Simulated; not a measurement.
The gradient vanishes at this geometry of SiHCl.

```xyz
3

Si     0.0000     0.0000     0.2315
H      0.0000     0.0000     1.9110
Cl     0.0000     0.0000    -2.1425
```
Charge 0, spin multiplicity 1.

Problem. A frequency calculation with PBE/def2-TZVP, restricted as run follows. What does it show?

Solution. Saddle of order 2, 1237i, 1237i cm⁻¹. Harmonic wavenumbers (cm⁻¹): 1237i, 1237i, 289, 1473. The lowest imaginary mode moves mainly H2. Stepping along it and relaxing lowers the energy by 278.7 kJ/mol: the bonds are kept, in a shape that is bent, 95° (that point against this one: Cl–Si 2.10 against 2.37 Å; H–Si 1.54 against 1.68 Å; sorted bond angles differing by up to 85°), and the point group is then Cs (minimum).
